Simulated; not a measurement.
Cost and result for the atomization energy of CH₈AlBOSi (`CO[SiH2][BH][AlH2]`) (13 atoms, 12 bonds).

Cartesian coordinates in Å:
```
C -0.9051 0.0482 -2.4168
O 0.0506 -0.7855 -1.8082
Si 0.1558 -0.9583 -0.1712
B 0.4336 0.6905 0.9229
Al 0.9889 0.6510 2.9572
H -0.7143 0.0622 -3.4913
H -1.9237 -0.3227 -2.2502
H -0.8448 1.0767 -2.0409
H -1.1227 -1.5276 0.3774
H 1.2335 -1.9616 0.0338
H 0.2253 1.7594 0.4111
H 2.5258 0.7381 3.3662
H -0.1029 0.5296 4.1099
```

The species carries charge 0 and has multiplicity 1. All single points use the PBE0-D4/def2-TZVP geometry. It is one conformer, not always the lowest. Program: an electronic-structure code. All runs use 4 threads of an Arm Neoverse V1 on a shared host. Times are those of one run each, without the atoms' runs, and a repeat can differ threefold. Electronic energies, without spin–orbit coupling; frozen cores. CCSD(T)/CBS adds CCSD(T) − MP2 in def2-TZVPP to the MP2 limit, and its time is that of the two runs behind it. T1 = 0.013. B3LYP takes the VWN-RPA correlation (the form of Gaussian; ORCA's B3LYP/G).

CCSD(T)/CBS is a level of theory with its own doubt, some kJ/mol a heavy atom from the limit and from the frozen cores, so smaller differences don't rank the functionals.

| level | functions | wall time | atomization (kcal/mol) | difference from CCSD(T)/CBS | per bond |
| --- | --- | --- | --- | --- | --- |
| PBE-D4/def2-TZVPP (with forces) | 289 | 3.3 s | 1009.2 | 4.5 | 0.4 |
| PBE0-D4/def2-TZVPP | 289 | 3.7 s | 999.4 | -5.3 | -0.4 |
| r2SCAN-D4/def2-TZVPP (with forces) | 289 | 6 s | 1008.8 | 4.1 | 0.3 |
| B3LYP-D4/def2-TZVPP (with forces) | 289 | 6 s | 1005.8 | 1.1 | 0.1 |
| B2PLYP/def2-TZVPP | 289 | 7 s | 992.8 | -11.9 | -1.0 |
| ωB97X-V/def2-TZVPP | 289 | 10 s | 1011.2 | 6.5 | 0.5 |
| ωB97M-V/def2-TZVPP (with forces) | 289 | 15 s | 1007.0 | 2.3 | 0.2 |
| MP2/def2-QZVPP | 551 | 29 s | 1000.2 | -4.5 | -0.4 |
| CCSD(T)/def2-TZVPP | 289 | 3 min | 979.9 | -24.8 | -2.1 |
| CCSD(T)/CBS(def2) | – | 3.5 min | 1004.7 | 0.0 | 0.0 |

The D4 term adds +9.6 kcal/mol with B3LYP and +5.1 kcal/mol with PBE0; it sums over pairs of atoms, weighted by their polarisabilities, and B3LYP, whose exchange is more repulsive, gets the larger term. From PBE to PBE0 (25 % exact exchange), in def2-TZVPP and without D4, the atomization energy moves by −9.0 kcal/mol: exact exchange takes away binding that semilocal exchange gives to molecules. In def2-TZVPP, CCSD(T) changes the Hartree–Fock value by +223.4 kcal/mol (the triples alone add +10.8 kcal/mol) and MP2 changes it by +228.9 kcal/mol; breaking electron pairs costs correlation energy, which Hartree–Fock lacks.
